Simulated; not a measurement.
PBE against PBE0 for Ta(O)F3. Each level is taken at its own relaxed geometries (where no basis is named, def2-TZVP with def2 ECPs; DFT functionals carry a dispersion term only where D3 is named).

The structure compared is the lowest at PBE0 among those that both levels reach and that pass the checks made (modes over 15 cm⁻¹, clear bonding, no singlet with degenerate open orbitals and, where defined, T1 under 0.022 for singlets or 0.03 for open shells and <S²> within 0.1 of the pure value). Its geometry at PBE0:

```xyz
5

Ta    -0.0004    -0.0002     0.0005
O      1.0318     0.5302    -1.2509
F      1.0408    -0.9327     1.2384
F     -1.2951    -1.1081    -0.7627
F     -0.7772     1.5108     0.7747
```
Charge 0, spin multiplicity 1.

```
quantity                                                PBE  r2SCAN  B3LYP (VWN5)   PBE0  PBE − PBE0
----------------------------------------------------  -----  ------  ------------  -----  ----------
triplet above singlet (kcal/mol)                       98.8    92.9          92.3   92.9        +5.9
mean F–Ta bond of the singlet (Å)                     1.883   1.872         1.879  1.867      +0.016
mean O–Ta bond of the singlet (Å)                     1.728   1.717         1.718  1.707      +0.021
highest mode of the singlet (cm⁻¹)                      981    1014          1014   1038         -57
harmonic zero-point energy of the singlet (kcal/mol)   5.74    5.92          5.88   5.99       -0.25
```

Energy differences are electronic, without zero-point terms. Open shells are unrestricted. Singlets are unrestricted at PBE, r2SCAN, B3LYP (VWN5), PBE0. Only some starts were tried; other isomers or loose complexes may lie lower. Multiplicity 5 is left out (unconverged or unlike at the two levels, or too high above the lowest end found). Modes are matched by rank, not by symmetry. The multiplicity alone is fixed; the levels may sit in different spatial states. 

PBE0 is itself an approximate functional, so these are differences between two approximations. Differences are taken before rounding.
Like structures have the same bonds, angles within 12° and torsions within 30°; open shells and d-metal species must also agree within 0.045 Å and 12 % in the top mode, and such a diatomic may not be both longer by over 0.015 Å and stiffer by over 3 % at one level, to screen out the grossest mismatches of electronic state.
Spin–orbit coupling is left out, which matters for heavy atoms.
Bonds are judged by distance (1.2 times the sum of covalent radii, 1.32 for bridging hydrogen, 1.5 where pieces are held stiffly; atoms across a flat four-ring of two O, N, S or halogen bridges, and doubly bridged s-block atoms, are not joined).
